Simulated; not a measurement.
Two structures, one formula

The two ends of one reaction step of CH$_{7}$FOSi, singlet (PBE0-D4/def2-TZVP).

A:

| atom | x (Å) | y (Å) | z (Å) |
| --- | --- | --- | --- |
| Si1 | -0.5575 | 0.4412 | -0.7215 |
| C2 | 0.0206 | -1.3017 | -0.5062 |
| H3 | -0.2492 | 0.9818 | -2.0730 |
| H4 | -2.0200 | 0.5835 | -0.4884 |
| O5 | 0.2704 | 1.3429 | 0.4202 |
| H6 | 0.8659 | 0.5880 | 1.7720 |
| F7 | 1.1558 | 0.0725 | 2.5058 |
| H8 | -0.1582 | -1.6418 | 0.5163 |
| H9 | 1.0907 | -1.3831 | -0.7082 |
| H10 | -0.5107 | -1.9663 | -1.1920 |
| H11 | 0.0923 | 2.2832 | 0.4750 |

B:

```csv
atom,x (Å),y (Å),z (Å)
Si1,-0.9733,1.4649,0.0651
C2,0.7325,-1.9404,-0.0994
H3,-1.5232,0.5086,-0.9119
H4,-1.7518,2.7216,0.1708
O5,0.5671,1.7536,-0.3843
H6,0.2305,-1.7035,0.8384
F7,-1.0306,0.7937,1.5127
H8,1.4599,-2.7344,0.0683
H9,1.2416,-1.0520,-0.4723
H10,-0.0031,-2.2730,-0.8318
H11,1.0505,2.4608,0.0444
```

Basis: def2-TZVPP; cores frozen in the correlated methods. B3LYP uses VWN-RPA correlation.

(1) Which structure is lower at CCSD(T), and by how much? (Judge from chemistry; the value comes from the calculation.)

The T1 diagnostic stays at or below 0.011.

Results:

(1) The calculation gives: B, by 29.26 kcal/mol (electronic energy, against the other). By their contacts, A is a complex of CH₆OSi ([CH3][SiH2][OH]) + HF and B is a complex of SiH₃OF ([OH][SiH2][F]) + CH₄.

All methods give the same order:

```json
{"method": "SPW92", "E(B) − E(A) (kcal/mol)": "-22.31"}
{"method": "PBE-D4", "E(B) − E(A) (kcal/mol)": "-25.85"}
{"method": "BLYP-D4", "E(B) − E(A) (kcal/mol)": "-29.03"}
{"method": "r2SCAN-D4", "E(B) − E(A) (kcal/mol)": "-29.21"}
{"method": "B97M-V", "E(B) − E(A) (kcal/mol)": "-30.88"}
{"method": "PBE0-D4", "E(B) − E(A) (kcal/mol)": "-26.52"}
{"method": "B3LYP-D4", "E(B) − E(A) (kcal/mol)": "-29.43"}
{"method": "r2SCAN0-D4", "E(B) − E(A) (kcal/mol)": "-28.98"}
{"method": "BHLYP-D4", "E(B) − E(A) (kcal/mol)": "-30.81"}
{"method": "CAM-B3LYP-D4", "E(B) − E(A) (kcal/mol)": "-29.78"}
{"method": "wB97X-V", "E(B) − E(A) (kcal/mol)": "-29.10"}
{"method": "wB97M-V", "E(B) − E(A) (kcal/mol)": "-28.98"}
{"method": "B2PLYP", "E(B) − E(A) (kcal/mol)": "-30.31"}
{"method": "PBE-QIDH", "E(B) − E(A) (kcal/mol)": "-28.00"}
{"method": "RPA on PBE", "E(B) − E(A) (kcal/mol)": "-29.98"}
{"method": "HF", "E(B) − E(A) (kcal/mol)": "-35.57"}
{"method": "MP2", "E(B) − E(A) (kcal/mol)": "-29.16"}
{"method": "CCSD", "E(B) − E(A) (kcal/mol)": "-30.03"}
{"method": "CCSD(T)", "E(B) − E(A) (kcal/mol)": "-29.26"}
```

Labels in which every atom is bracketed show which atoms are joined, not bond orders.

For scale, one of the runs: CCSD(T)/def2-TZVPP, 233 basis functions, launched by `dft run in.yaml --threads 4 --pin off --events-out ev --progress --plain --max-ram 9574MiB`. Hardware: 4 CPU threads of an Arm Neoverse V2, shared host. Wall time 70 s; peak host memory 4.2 GiB.
